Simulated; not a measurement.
Values are calculated unless marked as measured or tabulated.
Cu4+, 25 electrons, occupied as [Ne] 3s2 3p5 3d7 4d1 (not the ground configuration). Level of theory: non-relativistic Kohn-Sham, PBE, spin-unpolarised, spherical densities, point nucleus (a radial shooting solver on a logarithmic mesh with Libxc functionals).

X-ray form factor f0, the Fourier transform of the density (f0(0) = 25):

sin(theta)/lambda (1/angstrom),f0 (electrons)
0.05,24.690
0.1,23.863
0.15,22.736
0.2,21.483
0.25,20.180
0.3,18.846
0.4,16.170
0.5,13.690
0.6,11.605
0.8,8.748
1,7.177
1.25,6.059
1.5,5.234
2,3.774

The calculation behind this needed 0.07 s of wall time on one thread of Arm Neoverse V2. The host was shared with other jobs, which can slow a run.
